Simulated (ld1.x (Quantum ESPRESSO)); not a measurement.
**Configuration tests for einsteinium (Es) (TM)**

ld1.x (Quantum ESPRESSO) 7.5 input, shortened:

```
&input
   title='Es', zed=99., rel=2, dft='PBESOL', iswitch=3,
   config='[Rn] 5f10 6d0 7s0 7p0', rel_dist='average'
 /
 &inputp
   pseudotype=2, tm=.true., lloc=0,
   nlcc=.true., rcore=0.60
 /
4
6P  2  1   6.00   0.00  1.50  1.50  0.0
6D  3  2   0.00   0.00  2.80  2.80  0.0
5F  4  3  10.00   0.00  1.50  1.50  0.0
6S  1  0   2.00   0.00  1.20  1.20  0.0
 &test
   configts(1)='5f10 6s2 6p6 6d0 7s0 7p0'
 /
```

Open shells are filled in proportion to 2j + 1 (rel_dist='average').

Energies are relative to the spin-unpolarised reference configuration 5f10 6s2 6p6 6d0 7s0 7p0; without spin polarisation the order of configurations can differ from experiment. Not all tests gave a result: 1 of 7 tests not solved or not reliable. Left out of the table: 5f11 6s2 6p6 6d0 7s1 7p1 (solver errors, printed error -11.4 eV).

| valence configuration | charge | ΔE all-electron (eV) | error AE − PS (meV) |
| --- | --- | --- | --- |
| 5f11 6s2 6p6 6d0 7s2 7p0 | 0 | -45.170 | +88 |
| 5f11 6s2 6p6 6d0 7s0 7p0 | +2 | -26.049 | -34 |
| 5f10 6s2 6p6 6d0 7s2 7p0 | +1 | -34.801 | +229 |
| 5f11 6s2 6p6 6d1 7s1 7p0 | 0 | -41.807 | +44 |
| 5f10 6s2 6p6 6d1 7s1 7p0 | +1 | -32.261 | +104 |

What are ΔE and the potential's error for 5f11 6s2 6p6 6d0 7s1 7p0?

ΔE = -38.460 eV all-electron; the error (AE − PS) is +48 meV.

These tests converged, but a pseudo level misses the all-electron one widely, so the file describes the atom poorly there or has found another state: 5f11 6s2 6p6 6d0 7s1 7p0: empty 7p by 4.1 eV.

A Bessel basis up to 400 Ry misses an occupied level by 0.98 Ry, so cutoffs and ghosts were not judged.

The calculation behind this took 3 s (wall time) on one thread (processor not recorded).
